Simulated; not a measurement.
```yaml
crystal:
  periodic: [false, false, false]
  atoms:
    - {symbol: Co, position_ang: [-1.082776, -0.436736, -0.331387]}
    - {symbol: Co, position_ang: [0.337838, 1.081146, -0.435815]}
    - {symbol: Si, position_ang: [0.744939, -0.644400, 0.767202]}
basis:
  gaussian: {orbitals: def2-mTZVPP}
hamiltonian: {xc: {name: HF}}
correlation: {method: mp2, frozen_orbitals: {Co: 9}}
scf: {lower_state_search: light}
```

```sh
$ dft run in.yaml --threads 4 --pin off --events-out ev --progress --plain --max-ram 3916MiB
```

Shortened log:

```
Functional definition: HF
Error: "frozen_orbitals" has no count for Si
```

Problem. What is wrong with this run?

Solution. Frozen orbitals are typed for one element alone, and the program wants a count for each (the count typed has to fit that element's core, too). The program refused the input.

The calculation behind this (3 atoms in its input) lasted 0.05 s of wall time on 4 threads of Arm Neoverse V2. The host was shared, so the time is rough. The program was a development build.
